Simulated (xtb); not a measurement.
xtb input (GFN2-xTB) for CaCl2 as a triplet (two unpaired electrons), an excited state; the molecule's ground state is a closed-shell singlet:

```bash
xtb mol.xyz --gfn 2 --ohess tight --chrg 0 --uhf 2
```
mol.xyz:
```
3

Ca     0.00565768    -0.03170402     0.01919091
Cl     1.69427490     0.43899331    -1.56932144
Cl    -1.70822538    -0.40922078     1.63996180
```

Output:

```
-----------------------------------------------------------
     |                   =====================                   |
     |                           x T B                           |
     |                   =====================                   |
     |                         S. Grimme                         |
     |          Mulliken Center for Theoretical Chemistry        |
     |                    University of Bonn                     |
      -----------------------------------------------------------

   xtb is free software: you can redistribute it and/or modify it under
   the terms of the GNU Lesser General Public License as published by
   the Free Software Foundation, either version 3 of the License, or
   (at your option) any later version.

   xtb is distributed in the hope that it will be useful,
   but WITHOUT ANY WARRANTY; without even the implied warranty of
   MERCHANTABILITY or FITNESS FOR A PARTICULAR PURPOSE.  See the
   GNU Lesser General Public License for more details.

   Cite this work as:
   * C. Bannwarth, E. Caldeweyher, S. Ehlert, A. Hansen, P. Pracht,
     J. Seibert, S. Spicher, S. Grimme, WIREs Comput. Mol. Sci., 2020, 11,
     e01493. DOI: 10.1002/wcms.1493

   for GFN2-xTB:
   * C. Bannwarth, S. Ehlert and S. Grimme., J. Chem. Theory Comput., 2019,
     15, 1652-1671. DOI: 10.1021/acs.jctc.8b01176
   for GFN1-xTB:
   * S. Grimme, C. Bannwarth, P. Shushkov, J. Chem. Theory Comput., 2017,
     13, 1989-2009. DOI: 10.1021/acs.jctc.7b00118
   for GFN0-xTB:
   * P. Pracht, E. Caldeweyher, S. Ehlert, S. Grimme, ChemRxiv, 2019, preprint.
     DOI: 10.26434/chemrxiv.8326202.v1
   for GFN-FF:
   * S. Spicher and S. Grimme, Angew. Chem. Int. Ed., 2020, 59, 15665-15673.
     DOI: 10.1002/anie.202004239

   for ALPB and GBSA implicit solvation:
   * S. Ehlert, M. Stahn, S. Spicher, S. Grimme, J. Chem. Theory Comput.,
     2021, 17, 4250-4261. DOI: 10.1021/acs.jctc.1c00471

   for ddCOSMO and CPCM-X implicit solvation:
   * M. Stahn, S. Ehlert, S. Grimme, J. Phys. Chem. A,
     2023, XX, XXXX-XXXX. DOI: 10.1021/acs.jpca.3c04382

   for DFT-D4:
   * E. Caldeweyher, C. Bannwarth and S. Grimme, J. Chem. Phys., 2017,
     147, 034112. DOI: 10.1063/1.4993215
   * E. Caldeweyher, S. Ehlert, A. Hansen, H. Neugebauer, S. Spicher,
     C. Bannwarth and S. Grimme, J. Chem. Phys., 2019, 150, 154122.
     DOI: 10.1063/1.5090222
   * E. Caldeweyher, J.-M. Mewes, S. Ehlert and S. Grimme, Phys. Chem. Chem. Phys.
     2020, 22, 8499-8512. DOI: 10.1039/D0CP00502A

   for sTDA-xTB:
   * S. Grimme and C. Bannwarth, J. Chem. Phys., 2016, 145, 054103.
     DOI: 10.1063/1.4959605

   in the mass-spec context:
   * V. Asgeirsson, C. Bauer and S. Grimme, Chem. Sci., 2017, 8, 4879.
[...]
     2  17 Cl   0.959 --     3 Cl   0.510     1 Ca   0.449
     3  17 Cl   0.958 --     2 Cl   0.510     1 Ca   0.449
 ---------------------------------------------------------------------------

Topologies differ in total number of bonds
Writing topology from bond orders to xtbtopo.mol

molecular dipole:
                 x           y           z       tot (Debye)
 q only:        0.137      -2.182      -0.317
   full:        0.105      -1.674      -0.243       4.308
molecular quadrupole (traceless):
                xx          xy          yy          xz          yz          zz
 q only:       -2.416      -0.759       4.556       2.269       0.950      -2.140
  q+dip:       -1.709      -0.642       3.159       2.356       0.691      -1.450
   full:       -0.626      -0.393       1.077       2.046       0.212      -0.452

           -------------------------------------------------
          |                Geometry Summary                 |
           -------------------------------------------------

      molecular mass/u    :      110.9838977
   center of mass at/Å    :        0.0011633      -0.0633349       0.0208452
  moments of inertia/u·Å² :        0.1215585E+03   0.1336357E+03   0.2551942E+03
rotational constants/cm⁻¹ :        0.1386792E+00   0.1261462E+00   0.6605807E-01

           -------------------------------------------------
          |               Frequency Printout                |
           -------------------------------------------------
 projected vibrational frequencies (cm⁻¹)
eigval :       -0.00    -0.00    -0.00     0.00     0.00     0.00
eigval :      119.91   177.28   237.13
 reduced masses (amu)
   1: 36.71   2: 37.39   3: 37.87   4: 37.76   5: 37.02   6: 35.47   7: 36.86   8: 38.14
   9: 35.72
 IR intensities (km·mol⁻¹)
   1:  0.43   2:  1.04   3:  0.82   4:  3.35   5:  1.29   6:  2.12   7:  8.88   8: 44.05
   9:  7.08
 Raman intensities (Ä⁴*amu⁻¹)
   1:  0.00   2:  0.00   3:  0.00   4:  0.00   5:  0.00   6:  0.00   7:  0.00   8:  0.00
   9:  0.00
 output can be read by thermo (or use thermo option).
 writing <g98.out> molden fake output.
 recommended (thermochemical) frequency scaling factor: 1.0
           -------------------------------------------------
          |             Thermodynamic Functions             |
           -------------------------------------------------

c2v symmetry found (for desy threshold:  0.10E+00) used in thermo

          ...................................................
          :                      SETUP                      :
          :.................................................:
          :  # frequencies                           3      :
          :  # imaginary freq.                       0      :
          :  linear?                             false      :
          :  only rotor calc.                    false      :
          :  symmetry                              c2v      :
          :  rotational number                       2      :
          :  scaling factor                  1.0000000      :
          :  rotor cutoff                   50.0000000 cm⁻¹ :
          :  imag. cutoff                  -20.0000000 cm⁻¹ :
          :.................................................:

    mode    ω/cm⁻¹     T·S(HO)/kcal·mol⁻¹    T·S(FR)/kcal·mol⁻¹   T·S(vib)
   ------------------------------------------------------------------------
       1    119.91    -0.92482 ( 97.07%)    -0.79718 (  2.93%)    -0.92108
Note: The following floating-point exceptions are signalling: IEEE_UNDERFLOW_FLAG IEEE_DENORMAL
normal termination of xtb
       2    177.28    -0.70270 ( 99.37%)    -0.68143 (  0.63%)    -0.70256
       3    237.13    -0.54392 ( 99.80%)    -0.59530 (  0.20%)    -0.54402
   ------------------------------------------------------------------------

   temp. (K)  partition function   enthalpy   heat capacity  entropy
                                   cal/mol     cal/K/mol   cal/K/mol   J/K/mol
 298.15  VIB   5.81                 1129.067      5.552      7.271
         ROT  0.778E+05              888.752      2.981     25.360
         INT  0.452E+06             2017.820      8.533     32.631
         TR   0.113E+28             1481.254      4.968     40.010
         TOT                        3499.0737    13.5014    72.6414   303.9318

       T/K    H(0)-H(T)+PV         H(T)/Eh          T*S/Eh         G(T)/Eh
   ------------------------------------------------------------------------
    298.15    0.557613E-02    0.679339E-02    0.345143E-01   -0.277209E-01
   ------------------------------------------------------------------------

         :::::::::::::::::::::::::::::::::::::::::::::::::::::
         ::                  THERMODYNAMIC                  ::
         :::::::::::::::::::::::::::::::::::::::::::::::::::::
         :: total free energy          -9.598630967977 Eh   ::
         ::.................................................::
         :: total energy               -9.570910065876 Eh   ::
         :: zero point energy           0.001217263975 Eh   ::
         :: G(RRHO) w/o ZPVE           -0.028938166077 Eh   ::
         :: G(RRHO) contrib.           -0.027720902101 Eh   ::
         :::::::::::::::::::::::::::::::::::::::::::::::::::::

optimized geometry written to: xtbopt.xyz

           -------------------------------------------------
          | TOTAL ENERGY               -9.570910065876 Eh   |
          | TOTAL ENTHALPY             -9.564116673065 Eh   |
          | TOTAL FREE ENERGY          -9.598630967977 Eh   |
          | GRADIENT NORM               0.000090606100 Eh/α |
          | HOMO-LUMO GAP               4.434373030612 eV   |
           -------------------------------------------------

------------------------------------------------------------------------
------------------------------------------------------------------------
 total:
 SCF:
 ANC optimizer:
 analytical hessian:
```
